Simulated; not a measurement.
Values are calculated unless marked as measured or tabulated.
1s eigenvalue (eV) across the periodic table, ions of charge +1 in their NIST ground configurations, period by period with the f blocks last; some elements are not shown. Code: a radial shooting solver on a logarithmic mesh with Libxc functionals. Model: scalar-relativistic Kohn-Sham, BLYP, spin-polarised, spherical densities, finite nucleus; open shells are filled with parallel spins first (spin-orbit coupling, left out, can overturn this in heavy ions); Fermi nuclear charge, rms radius of each element as measured or else 0.836 A^(1/3) + 0.57 fm.

Li -60.719  Be -118.14  B -194.16  C -289.05  N -402.29  O -534.04  F -685.26  Ne -854.69
Mg -1269.9  Al -1520.8  Si -1796.9  P -2096.2  S -2419.1  Cl -2765.9  Ar -3136.3
K -3530.2  Ca -3958.2  Sc -4406.2  Ti -4878.0  V -5369.1  Cr -5889.0  Mn -6438.9  Fe -7009.1  Co -7598.8  Ni -8218.1  Cu -8862.5  Zn -9538.1  Ga -10241  Ge -10973  As -11732  Se -12518  Br -13332  Kr -14174
Rb -15043  Sr -15947  Zr -17835  Nb -18818  Mo -19832  Tc -20879  Ru -21948  Rh -23050  Pd -24181  Ag -25342  Cd -26537  In -27765  Sn -29025  Sb -30317  Te -31640  I -32997  Xe -34385
Cs -35807  Ba -37267  Lu -63241  Hf -65281  Ta -67361  W -69484  Re -71651  Os -73861  Ir -76116  Pt -78413  Au -80758  Hg -83153  Tl -85596  Pb -88090  Bi -90633  Po -93227  At -95875  Rn -98570
Fr -101320  Ra -104130  Lr -153770  Rf -157670  Db -161650  Sg -165720  Bh -169890  Hs -174150
La -38757  Ce -40275  Pr -41823  Nd -43409  Pm -45029  Sm -46683  Eu -48374  Gd -50106  Tb -51864  Dy -53663  Ho -55500  Er -57375  Tm -59289  Yb -61240
Ac -107010  Th -109930  Pa -112900  U -115940  Np -119040  Pu -122190  Am -125420  Cm -128720  Bk -132070  Cf -135500  Es -139000  Fm -142580  Md -146230  No -149960

Cost: 104 timed runs behind this took 0.17 to 5.2 s of wall time each (median 0.32 s), on one thread (processor not recorded).
